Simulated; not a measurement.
Values are calculated unless marked as measured or tabulated.
The mean radii <r> (bohr) of the occupied orbitals of an atom or ion are listed with their occupations. Level of theory: Dirac Kohn-Sham, PBE, spin-unpolarised, spherical densities, point nucleus (a radial shooting solver on a logarithmic mesh with Libxc functionals).

orbital  occ.      <r>
1s1/2       2  0.01479
2s1/2       2  0.06144
2p1/2       2  0.05011
2p3/2       4  0.05967
3s1/2       2   0.1598
3p1/2       2   0.1506
3p3/2       4   0.1679
3d3/2       4   0.1453
3d5/2       6   0.1505
4s1/2       2   0.3499
4p1/2       2   0.3495
4p3/2       4   0.3849
4d3/2       4   0.3850
4d5/2       6   0.3960
4f5/2       6   0.3945
4f7/2       8   0.4002
5s1/2       2   0.7505
5p1/2       2   0.7893
5p3/2       4   0.8719
5d3/2       4    1.017
5d5/2       6    1.049
6s1/2       2    1.764
6p1/2       2    2.044
6p3/2       4    2.323

Name the element and its charge. Open shells, if any, fill j = l - 1/2 first.

Answer. Z = 87, francium, charge +1: Fr+ in [Rn]. The 1s radius gives Z: for a bare nucleus <r> = (2 gamma + 1)/(2Z) with gamma = sqrt(1 - (Z/c)^2), 0.01463 bohr for Z = 87, and screening makes it slightly larger (0.01479 here). The occupations add up to 86, and the charge is Z minus that.

The run behind this took 0.25 s of wall time on one thread (processor not recorded).
